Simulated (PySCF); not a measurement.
**Static response to an electric field**

Species: C₃H₆F₂O₃Si.
Cartesian coordinates in Å at the GFN2-xTB level; atoms count from 1:
```xyz
15
C3H6F2O3Si angstrom
F      2.176    2.051    1.336
C      1.802    1.247    0.335
F      2.952    0.780   -0.224
O      1.063    0.237    0.847
C      0.347   -0.515   -0.123
C     -0.524   -1.518    0.660
O     -1.825   -1.019    0.688
Si    -2.031    0.273   -0.289
O     -0.474    0.294   -0.863
H      1.281    1.845   -0.434
H      1.066   -1.010   -0.792
H     -0.141   -1.607    1.678
H     -0.520   -2.495    0.169
H     -2.854   -0.014   -1.447
H     -2.322    1.460    0.495
```

Level: B3LYP/def2-SVPD (PySCF), static field, nuclei fixed, core orbitals frozen in the response. The polarisability tensor in these axes (au):

```
x   76.77  1.12  3.56
y    1.12 69.50  0.49
z    3.56  0.49 62.70
```

Diagonalise the tensor; give its mean and Δα, where Δα² is half the sum of the squared differences of the eigenvalues.

Principal values 61.84, 69.34 and 77.79 au; mean 69.66 au = 10.32 Å³ = 11.48 × 10⁻⁴⁰ C²·m²/J; Δα = 13.82 au (20 % of the mean).

What is the dipole moment, and where does it point?

(-2.23, -0.89, -1.44) D, 2.81 D in size, pointing from the negative to the positive side. Measured along this direction, the outermost atoms are F1 at the negative end and H14 at the positive end.

Give the principal axes and the span of the nuclei along them.

Largest value along (0.96, 0.14, 0.23), where the nuclei span 5.98 Å; middle along (-0.15, 0.99, -0.01), 4.17 Å; least along (-0.23, -0.03, 0.97), 2.70 Å. The response follows the extents in order.

Orientational against electronic polarisability at 350 K (dilute gas, rigid molecules)?

In Gaussian units μ²/3kT = 54.31 Å³ against 10.32 Å³, a ratio of 5.26; the Debye molar polarisation (4π/3)N_A(α + μ²/3kT) is 163.0 cm³/mol, leaving out the vibrational part.

Find the Langevin capture rate constant for H3O+ (19.018 u) meeting this molecule (156.005 u), k = 2.342 × 10⁻⁹ cm³/s × √(α in Å³ / reduced mass in u).

The reduced mass is 16.95 u, so k = 1.83 × 10⁻⁹ cm³/s. The formula leaves out the permanent dipole, which adds to the capture rate.

Form Σ f/ω² (atomic units) for the 8 lowest TDDFT singlets, given as eV and f, and set it beside the mean polarisability, which is this sum over all singlets: 6.85, 0.0032; 7.37, 0.0199; 7.60, 0.0074; 7.81, 0.0201; 8.10, 0.0004; 8.14, 0.0210; 8.25, 0.0044; 8.30, 0.0044.

They add up to 1.00 au, 1.4 % of the 69.66 au; the largest single term is 0.27 au, from the state at 7.37 eV. Terms in order: 0.05, 0.27, 0.10, 0.24, 0.00, 0.23, 0.05, 0.05 au. Higher excitations give the rest. The strengths listed sum to 0.081.

Isolated species at its GFN2-xTB geometry (one conformer only).

The run behind these numbers computed excited states as well. Time: 56 s wall. Hardware: one thread of an Arm Neoverse V1, shared host.
